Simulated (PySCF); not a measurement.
**Unknown compound**

An unknown has the formula C8H13ClSi. Its calculated NMR data are:

¹H NMR (300 MHz, computed): δ 4.67 (m, 1H), 4.47 (m, 1H), 4.31 (m, 1H), 2.49 (m, 1H), 2.19 (m, 1H), 1.98 (m, 1H), 1.93 (m, 1H), 1.91 (m, 1H), 1.87 (m, 1H), 1.62 (m, 1H), 1.58 (m, 1H), 1.51 (m, 1H), 1.48 (m, 1H).

¹³C{¹H} NMR (computed): δ 105.7 (CH), 85.4 (C), 66.9 (CH), 35.8 (CH), 35.7 (CH2), 25.9 (CH2), 23.9 (CH2), 23.5 (CH2).

Theory: GFN2-xTB structure, shielding tensors at PBE0/pcSseg-1 (GIAO), in PySCF (isolated molecule, non-relativistic, one computed conformer).

References, each an isolated molecule treated in the same way: ¹H (31.72 ppm) and ¹³C (186.93 ppm) vs TMS.

**Question.** Propose a structure and justify it.

**Answer.** 
- Rings plus π bonds: 3 (1 ring in the answer).
- 8 carbon signals for 8 carbons: no two carbons are equivalent.
- Carbon types of the structure: 1 × C, 3 × CH, 4 × CH2, leaving 2 H on heteroatoms.
- δC 105.7: terminal alkyne carbon.
- δC 85.4: alkyne carbon; the triple bond shields along its axis, which puts it between sp3 and sp2 carbons.
- δC 66.9: sp3 CH bonded to Cl; pulled downfield by the heteroatom.
- δC 35.7, 25.9, 23.9, 23.5: sp3 CH2 in a ring; a saturated carbon with 2 carbon neighbours and no heteroatom attached.
- δH 4.47: hydrogen on an sp3 CH bonded to Cl; its carbon carries Cl, hence the downfield position.
- δH 2.49, 2.19, 1.98, 1.91, 1.62, 1.58, 1.51, 1.48: hydrogen on an sp3 CH2 in a ring.
- δH 1.93: hydrogen on a terminal alkyne carbon; it lies on the axis of the triple bond, in its shielding cone.

The compound is SMILES C#C[SiH2][C@@H]1CCCC[C@H]1Cl.

The shifts were computed for this structure.

Carbons that carry Cl, above all several Cl atoms, come out too deshielded, partly because spin–orbit coupling is missing. Shifts are as computed. Against solution values, carbons near 30 ppm lie about +3 ppm off and those near 130 ppm about +5 ppm; carbons on Cl a further +6 ppm. Of 1309 compounds with measured shifts, 239 miss one by over three times the rms of a fit or turn the order of signals round; such compounds aren't used in these exercises. No couplings were computed; multiplicities are counted from neighbouring protons, with m where these are inequivalent, close in shift, in a saturated or five-membered ring or joined by F or P, and br s for small geminal =CH2 splittings.

Timing: the PBE0/pcSseg-1 NMR shielding run behind this (23 atoms in its input) took 2.1 min of wall time on one thread of Arm Neoverse N1, with a peak memory of 1.2 GiB. The host was shared with other jobs.
